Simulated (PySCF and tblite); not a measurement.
Values are calculated unless marked as measured or tabulated.
C₉H₁₄O, numbered as in [CH3:1][CH2:2][C@H:3]1[C:4](=[O:5])[C@H:6]2[CH2:7][CH2:8][C@@H:9]1[CH2:10]2.

Conformers came from 60 starts (ETKDG and KDG, MMFF94s, GFN2-xTB); geometries are GFN2-xTB. Weights use PBE0-D3(BJ)/def2-SVP (IEF-PCM, chloroform) energies plus GFN2-xTB zero-point and thermal terms (modes under about 100 cm⁻¹ blended into free rotors). Symmetry numbers and mirror images are counted. Conformers within 3 kcal/mol (GFN2-xTB free energy) were kept, 6 at most. (PySCF 2.14, tblite 0.8.)

Torsions listed: C1–C2–C3–C9. The 5-ring runs over atoms 3–4–6–10–9. The 5-ring runs over atoms 6–7–8–9–10.

```json
{"conformer": "1", "shape": "5-ring between envelope and twist (ring torsions 30, -52, 56, -39, 6°); 5-ring envelope (ring torsions -3, 38, -56, 54, -33°); -165°", "symmetry": "C1", "E(GFN2) kcal/mol": "0.09"}
{"conformer": "2", "shape": "5-ring between envelope and twist (ring torsions 30, -53, 56, -39, 6°); 5-ring envelope (ring torsions -4, 38, -57, 54, -32°); -63°", "symmetry": "C1", "E(GFN2) kcal/mol": "0.00"}
{"conformer": "3", "shape": "5-ring between envelope and twist (ring torsions 30, -53, 56, -39, 6°); 5-ring envelope (ring torsions -3, 38, -57, 55, -33°); 100°", "symmetry": "C1", "E(GFN2) kcal/mol": "2.66"}
```

(1) Which of these conformers is the most populated at 298.15 K, and with what share?

(2) Give the DFT energies and free energies relative to the lowest, and all weights.

(3) How does its share change from 180 K to 400 K?

## Answers

(1) Conformer 2, about 75 %.

(2) 
```csv
conformer,shape,E(DFT) kcal/mol,G(298.15 K) kcal/mol,weight %
1,"5-ring between envelope and twist (ring torsions 30, -52, 56, -39, 6°); 5-ring envelope (ring torsions -3, 38, -56, 54, -33°); -165°",0.60,0.67,24.5
2,"5-ring between envelope and twist (ring torsions 30, -53, 56, -39, 6°); 5-ring envelope (ring torsions -4, 38, -57, 54, -32°); -63°",0.00,0.00,75.3
3,"5-ring between envelope and twist (ring torsions 30, -53, 56, -39, 6°); 5-ring envelope (ring torsions -3, 38, -57, 55, -33°); 100°",3.26,3.56,0.2
```

(3) From 86 % to 69 %; the mixing entropy goes from 0.81 to 1.29 cal/(mol K).

The calculation behind this (24 atoms in its input) took 5.4 min on one thread of Arm Neoverse V1. The host was shared with other jobs.
